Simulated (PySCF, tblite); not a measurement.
Isomers of C6H8F3OP, one GFN2-xTB conformer each. Single-point energies are computed at PBE0/pcSseg-1 (PySCF, gas phase, no added dispersion term), electronic only.

**Question.** Rank them by PBE0/pcSseg-1 energy, lowest first (kcal/mol).
A. `[CH3:1][C@H:2]1[CH2:3][P@@:4](=[O:5])([C:6]([F:7])=[C:8]([F:9])[F:10])[CH2:11]1` with C3–P4–C6–F7 -34°, C1–C2–C3–P4 103°, C2–C3–P4–O5 135°, C3–P4–C11–C2 -12°, C1–C2–C11–P4 -103°
B. `[CH3:1][CH:2]([CH3:3])[P@:4]1(=[O:5])[CH:6]=[C:7]1[C:8]([F:9])([F:10])[F:11]` with C1–C2–P4–O5 -175°
C. `[O:1]=[P:2]1([C:3]([F:4])=[C:5]([F:6])[F:7])[CH2:8][CH2:9][CH2:10][CH2:11]1` with O1–P2–C3–F4 -108°, O1–P2–C8–C9 -143°, P2–C8–C9–C10 40°, C8–C9–C10–C11 -52°, C9–C10–C11–P2 37°
D. `[CH3:1][C:2]#[C:3][P@@H:4](=[O:5])[CH2:6][CH2:7][C:8]([F:9])([F:10])[F:11]` with C3–P4–C6–C7 -162°, P4–C6–C7–C8 -72°
E. `[CH2:1]=[CH:2][CH2:3][P@:4](=[O:5])([CH:6]=[CH2:7])[C:8]([F:9])([F:10])[F:11]` with C1–C2–C3–P4 104°, C2–C3–P4–O5 -177°, C3–P4–C6–C7 129°
F. `[CH3:1][CH2:2][P:3]1[C:4]([O:5][CH3:6])=[C:7]1[C:8]([F:9])([F:10])[F:11]` with C1–C2–P3–C4 73°, P3–C4–O5–C6 -177°
G. `[O:1]=[C:2]1[CH2:3][CH2:4][P:5]([C:6]([F:7])([F:8])[F:9])[CH2:10][CH2:11]1` with O1–C2–C3–C4 -136°, C2–C3–C4–P5 -60°, C3–C4–P5–C6 -84°, C4–P5–C10–C11 45°
H. `[CH2:1]=[C:2]([CH3:3])[P:4]([C:5]([CH3:6])=[O:7])[C:8]([F:9])([F:10])[F:11]` with C1–C2–P4–C5 -119°, C2–P4–C5–C6 -155°
I. `[CH2:1]=[CH:2][P@:3](=[O:4])([CH:5]1[CH2:6][CH2:7]1)[C:8]([F:9])([F:10])[F:11]` with C1–C2–P3–O4 1°, C2–P3–C5–C6 95°
J. `[CH:1]#[C:2][P@@:3](=[O:4])([CH2:5][CH2:6][CH3:7])[C:8]([F:9])([F:10])[F:11]` with C2–P3–C5–C6 -176°, P3–C5–C6–C7 176°

**Answer.** G (0.0), C (22.3), H (23.8), I (25.7), E (26.5), D (26.6), B (34.9), A (36.4), J (40.1), F (50.8).

As drawn, the lowest has a C=O bond, which the highest lacks; the highest has a three-membered ring and a C=C bond outside aromatic rings, which the lowest lacks. Neighbours under 2.5 kcal/mol apart (O=P1(C(F)=C(F)F)CCCC1 and C=C(C)P(C(C)=O)C(F)(F)F; C=C(C)P(C(C)=O)C(F)(F)F and C=C[P@](=O)(C1CC1)C(F)(F)F; C=C[P@](=O)(C1CC1)C(F)(F)F and C=CC[P@](=O)(C=C)C(F)(F)F; C=CC[P@](=O)(C=C)C(F)(F)F and CC#C[P@@H](=O)CCC(F)(F)F; others) can change places with a better method, another conformer or zero-point energy. GFN2-xTB itself gives, in the same order: 15.1, 0.0, 43.5, 18.0, 25.0, 13.2, 42.7, 15.0, 29.9, 57.3. GFN2-xTB puts O=P1(C(F)=C(F)F)CCCC1 lowest instead; measured from each level's own lowest isomer, the values differ by up to 22.3 kcal/mol (O=P1(C(F)=C(F)F)CCCC1: 0.0 against 22.3).

**Question.** Which frontier levels, dipoles and rotational constants go with these structures?

**Answer.** 
```tsv
SMILES	HOMO (eV, PBE0/pcSseg-1)	LUMO (eV)	dipole (D)	A, B, C (MHz)
O=C1CCP(C(F)(F)F)CC1	-7.44	-0.75	0.91	1988, 603.7, 566.3
O=P1(C(F)=C(F)F)CCCC1	-7.65	-0.39	4.30	1556, 683.0, 626.2
C=C(C)P(C(C)=O)C(F)(F)F	-7.19	-1.28	0.22	1127, 967.2, 683.0
C=C[P@](=O)(C1CC1)C(F)(F)F	-8.33	-1.09	4.00	1167, 927.3, 672.4
C=CC[P@](=O)(C=C)C(F)(F)F	-7.71	-1.21	4.10	1130, 918.2, 715.6
CC#C[P@@H](=O)CCC(F)(F)F	-7.94	-0.25	5.33	2551, 404.0, 384.0
CC(C)[P@]1(=O)C=C1C(F)(F)F	-7.94	-1.56	4.37	1708, 584.6, 513.4
C[C@H]1C[P@@](=O)(C(F)=C(F)F)C1	-7.77	-0.49	4.22	1352, 731.1, 664.7
C#C[P@@](=O)(CCC)C(F)(F)F	-8.44	-0.90	4.22	1178, 751.3, 604.2
CCP1C(OC)=C1C(F)(F)F	-6.72	-0.40	2.77	1198, 697.1, 532.4
```

**Question.** What happens when harmonic zero-point energies from GFN2-xTB frequencies are added?

**Answer.** 
```csv
SMILES,ZPE (kcal/mol),electronic (kcal/mol),with ZPE (kcal/mol)
O=C1CCP(C(F)(F)F)CC1,83.7,0.0,0.0
O=P1(C(F)=C(F)F)CCCC1,84.0,22.3,22.7
C=C(C)P(C(C)=O)C(F)(F)F,81.0,23.8,21.2
C=C[P@](=O)(C1CC1)C(F)(F)F,81.9,25.7,23.9
C=CC[P@](=O)(C=C)C(F)(F)F,80.7,26.5,23.6
CC#C[P@@H](=O)CCC(F)(F)F,81.1,26.6,24.0
CC(C)[P@]1(=O)C=C1C(F)(F)F,82.1,34.9,33.3
C[C@H]1C[P@@](=O)(C(F)=C(F)F)C1,83.3,36.4,36.0
C#C[P@@](=O)(CCC)C(F)(F)F,81.4,40.1,37.9
CCP1C(OC)=C1C(F)(F)F,81.9,50.8,49.1
```

The zero-point energies span 3.3 kcal/mol. The lowest isomer stays, but the order above it changes.

Wall time of the runs with 19 atoms in the input, where recorded: PBE0/pcSseg-1 NMR shielding in PySCF (10 runs), 48 s to 2.9 min each. They ran on one thread of Arm Neoverse N1 or Arm Neoverse V1 (where recorded). The times give a sense of scale. Some hosts were shared, so the times are rough.
